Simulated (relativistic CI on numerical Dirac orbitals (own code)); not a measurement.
Cf84+: computed level list

Calculated at this level of theory: Dirac-Coulomb-Breit CI, separate exchange-only KLI orbitals for each configuration, QED by a radiative potential, unscaled Slater integrals (own radial code, finite nucleus).

Configuration list (outside the closed core [Ne]): 3s2 3p2, 3s2 3p 3d, 3s 3p3, 3s2 3d2, 3p4, 3s 3p2 3d, 3p2 3d2, 3s 3p 3d2, 3p3 3d, 3s2 3d 4s, 3s2 3d 4p, 3s2 3p 4s, 3s 3p 3d 4s, 3s2 3p 4p, 3p3 4s, 3s 3p 3d 4p, 3s2 3p 4d, 3p3 4p, 3s2 3p 4f, 3s 3p2 4s, 3p2 3d 4s, 3p2 3d 4p, 3s 3p2 4p, 3s 3p2 4d, 3s 3p2 4f, 3s2 4s2, 3s2 3p 5s, 3s2 4s 4p, 3s2 3p 5p, 3s2 3p 5d, 3s2 3p 5f, 3s2 4p2, 3s2 3p 5g, 3s 3p 4s2, 3s 3p 4s 4p, 3s 3p2 5s. Levels of other configurations are missing.

```tsv
No.	Configuration	Term	J	E (Ry)	%	Next component (%)	Landé g
41	3s2 3p 3d	3D°	3	259.929	67	30 1F°	1.204
42	3s 3p2(3P)<2P> 3d	3F	2	260.343	23	21 3s2 3d2 3F	0.971
43	3s 3p2(1D)<2D> 3d	3D	1	260.834	37	27 1P	0.989
44	3s 3p2(1D)<2D> 3d	3P	0	261.140	27	24 3s2 3d2 3P	
45	3s2 3p 3d	1P°	1	261.162	61	27 3P°	1.067
46	3s2 3d2	3F	2	264.566	35	16 3s 3p2 3d 3F	0.881
47	3s2 3d2	3P	0	267.295	36	32 3s 3p2 3d 3P	
48	3s 3p2(3P)<4P> 3d	5D	4	273.310	46	35 5F	1.364
49	3s 3p<3P°> 3d2(3F)	5G°	2	274.839	30	24 3F°	0.731
50	3s 3p2(3P)<4P> 3d	3P	2	275.560	33	17 5P	1.341
51	3s 3p2(1D)<2D> 3d	3G	5	275.751	64	36 5F	1.245
52	3s 3p2(3P)<4P> 3d	3F	3	276.544	38	33 5P	1.304
53	3p3(2P°) 3d	3P°	0	276.955	44	19 3s 3p 3d2 3P°	
54	3s 3p<1P°> 3d2(3F)	3G°	3	277.305	19	15 3F°	0.984
55	3s 3p<3P°> 3d2(3F)	5G°	2	277.436	23	17 3p3 3d 3D°	0.814
56	3s 3p2(1D)<2D> 3d	3D	3	277.664	61	11 1F	1.260
57	3p3(2P°) 3d	3D°	1	277.895	30	23 3P°	1.015
58	3s 3p2(3P)<4P> 3d	3P	1	277.935	33	30 3D	1.157
59	3s 3p2(1D)<2D> 3d	3F	4	278.120	43	32 1G	1.157
60	3s 3p2(1D)<2D> 3d	1D	2	278.520	34	23 3P	1.098
61	3s 3p2(3P)<2P> 3d	3D	3	279.094	36	19 3F	1.161
62	3p3(2P°) 3d	3F°	3	279.151	17	14 1F°	1.023
63	3s 3p2(3P)<2P> 3d	3F	4	279.360	52	22 3G	1.146
64	3s 3p2 3d	3D	1	279.633	29	24 3P	1.066
65	3s 3p2 3d	3P	2	280.918	21	18 3D	1.165
66	3s 3p2(3P)<4P> 3d	3D	1	281.051	27	24 1P	1.182
67	3s 3p2(3P)<2P> 3d	1F	3	281.055	31	28 3F	1.115
68	3s 3p2(3P)<4P> 3d	3P	0	281.323	52	41 1S	
69	3s 3p<1P°> 3d2(3F)	3D°	1	282.031	34	23 5F°	0.743
70	3s 3p<3P°> 3d2(1S)	3P°	0	282.126	35	32 5D°	
71	3s 3p2(3P)<2P> 3d	3D	2	282.268	33	31 3P	1.157
72	3s 3p<3P°> 3d2(1S)	3P°	1	282.870	24	20 3D°	1.121
73	3s 3p<3P°> 3d2(3F)	3D°	2	283.263	25	14 5F°	1.109
74	3s2 3d2	3F	3	284.764	60	15 3s 3p2 3d 3F	1.061
75	3s2 3d2	1G	4	285.520	61	19 3F	1.048
76	3s2 3d2	3P	2	285.762	34	17 1D	1.151
77	3s2 3d2	3P	1	286.232	74	13 3s 3p2 3d 3P	1.457
78	3s 3p<3P°> 3d2(3F)	5G°	3	298.330	30	20 5F°	1.092
79	3p3(2P°) 3d	3F°	4	298.724	29	14 3s 3p 3d2 3G°	1.165
80	3s 3p 3d2	3D°	2	298.750	21	20 5D°	1.217
81	3s 3p<3P°> 3d2(3P)	5D°	1	299.410	36	34 5P°	1.756
82	3s 3p<3P°> 3d2(3F)	5G°	4	299.748	31	21 3G°	1.135
83	3p2(1S) 3d2(3F)	3F	2	300.141	41	21 5G	0.759
84	3p3(2D°) 3d	3D°	2	300.551	23	20 3P°	1.181
85	3s 3p<3P°> 3d2(3F)	3G°	3	301.527	34	15 3D°	1.067
86	3s 3p<3P°> 3d2(1G)	3G°	5	301.630	33	31 3H°	1.093
87	3p3(2P°) 3d	3D°	3	301.647	21	16 3s 3p 3d2 3F°	1.121
88	3s 3p<3P°> 3d2(1G)	3H°	4	301.997	46	21 1G°	0.929
89	3s 3p<3P°> 3d2(3P)	1D°	2	302.374	24	24 3D°	1.017
90	3p3(4S°) 3d	3D°	1	302.948	22	20 1P°	1.135
91	3p2(3P) 3d2(1S)	3P	0	302.997	59	24 5D	
92	3s 3p<3P°> 3d2(3P)	3D°	1	303.042	51	21 3P°	0.989
93	3s 3p<1P°> 3d2(3P)	3P°	0	303.391	49	26 5D°	
94	3s 3p<3P°> 3d2(3F)	5D°	3	304.533	19	17 3D°	1.200
95	3s 3p<1P°> 3d2(3P)	3P°	2	304.589	22	21 5D°	1.308
96	3s2 3d2	3F	4	305.081	75	23 1G	1.169
97	3s 3p<3P°> 3d2(1G)	3F°	4	305.228	42	15 5D°	1.207
98	3s2 3d2	1D	2	306.214	47	45 3P	1.184
99	3s 3p 3d2	3D°	2	306.401	19	19 3F°	1.167
100	3s 3p<3P°> 3d2(1G)	3G°	3	306.485	27	24 1F°	1.023
101	3s 3p<3P°> 3d2(3P)	3D°	1	307.720	22	17 1P°	1.091
102	3s2 3d2	1S	0	309.041	63	35 3P	
103	3s 3p<3P°> 3d2(3F)	5D°	4	322.224	34	25 3F°	1.285
104	3p2(1S) 3d2(3F)	3F	3	323.161	33	20 5G	1.059
105	3s 3p<3P°> 3d2(1D)	3D°	2	323.804	25	22 3P°	1.337
106	3s 3p<1P°> 3d2(3F)	3G°	5	324.061	40	21 5G°	1.194
107	3p2(1S) 3d2(3P)	3P	2	324.357	23	19 3F	1.149
108	3p2(1S) 3d2(1G)	1G	4	324.750	26	23 3F	1.033
109	3p2(1S) 3d2(3P)	3P	1	325.012	38	30 5D	1.484
110	3s 3p 3d2	3D°	3	325.548	30	25 3F°	1.208
```

Energies count from the lowest computed level; ° marks odd parity. Percentages are summed over parent terms; the parents shown are those of the largest component, closed shells are left out there, and <> holds an intermediate term.

The mean weight of the leading LS term, summed over parents, in these 70 levels is 37 %, and that of the leading jj configuration (from the same eigenvectors) 85 %, so jj coupling describes them better and the LS labels are nominal.

At this charge energies of transitions that change n are usually good to better than 1 %, and those within a shell (Δn = 0) to a few per cent.

LS names give the leading component of a level, which can be under half, so a name can repeat, a term be missing and a line seem to break the LS rules.

The calculation behind this took 3.5 s (wall time) on one thread (processor not recorded).
